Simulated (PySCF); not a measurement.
# Rn (radon, neutral) across methods

[Xe] 4f14 5d10 6s2 6p5 7s1, high-spin 3P determinant (an excited configuration). Computed with PySCF 2.14 in aug-cc-pVTZ-PP with one added diffuse shell each of d, f type with ECP60MDF (6s5p5d3f, 67 functions), with scalar relativity through the core potential.

| method | E (hartree) | mean ε 6p α (eV) | mean ε 6p β (eV) | mean ε 7s α (eV) | Σ⟨r²⟩ (bohr²) | ⟨S²⟩ |
| --- | --- | --- | --- | --- | --- | --- |
| PBE | -288.4285 | -10.937 | -10.155 | -2.029 | 87.41 | 2.002 |
| CAM-B3LYP | -288.4021 | -13.515 | -12.753 | -3.110 | 87.54 | 2.002 |
| wB97X-V | -288.3847 | -14.543 | -13.815 | -3.612 | 87.62 | 2.002 |
| UHF | -287.26828 | -15.320 | -14.190 | -3.358 | 89.14 | 2.008 |
| LDA | -288.0790 | -11.076 | -10.340 | -2.171 | 87.16 | 2.001 |
| M06-L | -288.5179 | -10.800 | -10.131 | -1.908 | 88.38 | 2.003 |
| PBE0 | -288.4188 | -12.273 | -11.415 | -2.469 | 87.53 | 2.003 |
| r2SCAN | -288.5262 | -11.446 | -10.581 | -2.085 | 87.95 | 2.005 |
| MN15 | -287.8168 | -12.847 | -11.951 | -2.880 | 86.44 | 2.003 |

Energies and moments cover only the electrons outside the core potential. Spin-orbit coupling, absent here, splits the open shell strongly. The outer electron is Rydberg-like, and this basis confines it to a smaller radius and binds it less than a complete one would.
